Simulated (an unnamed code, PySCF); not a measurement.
Energy difference 4 R1 + R2 → 4 P1 + P2, each structure at its B3LYP-D3(BJ)/def2-SVP stationary point, reached from a drawn start (curvature not checked).
P1: H2 (SMILES [H][H]), charge 0, multiplicity 1.
R1, H2O (SMILES O) (charge 0, multiplicity 1, Z-matrix in Å and degrees):
```
O
H 1 0.9667
H 1 0.9667 2 103.09
```
R2, SiH4 (SMILES [SiH4]) (charge 0, multiplicity 1):
```xyz
5

Si     0.00000     0.00000     0.00000
H      0.86055     0.86055     0.86055
H     -0.86055    -0.86055     0.86055
H     -0.86055     0.86055    -0.86055
H      0.86055    -0.86055    -0.86055
```
P2, H4O4Si (SMILES O[Si](O)(O)O) (charge 0, multiplicity 1, Z-matrix in Å and degrees):
```
Si
O 1 1.6521
H 2 0.9644 1 115.43
O 1 1.6521 2 116.06 3 84.23
H 4 0.9644 1 115.43 2 84.23
O 1 1.6521 2 106.28 3 -33.67
H 6 0.9644 1 115.43 2 157.87
O 1 1.6521 2 106.28 3 -157.87
H 8 0.9644 1 115.43 2 33.67
```

P less R. No zero-point or thermal terms. One arrangement of each flexible species, with no search for the lowest.

Correlated levels freeze the cores.

Codes used: the unnamed code with Gaussian orbitals; PySCF for M06-2X. Each number belongs to the level named beside it.

One of these levels gives -399.6 kJ/mol for the reaction energy. Name it.
(A) HF/cc-pV(Q+d)Z
(B) CCSD/cc-pV(D+d)Z
(C) M06-2X/def2-TZVPP

C, M06-2X/def2-TZVPP. The others give -340.4 (HF/cc-pV(Q+d)Z), -296.0 (CCSD/cc-pV(D+d)Z)
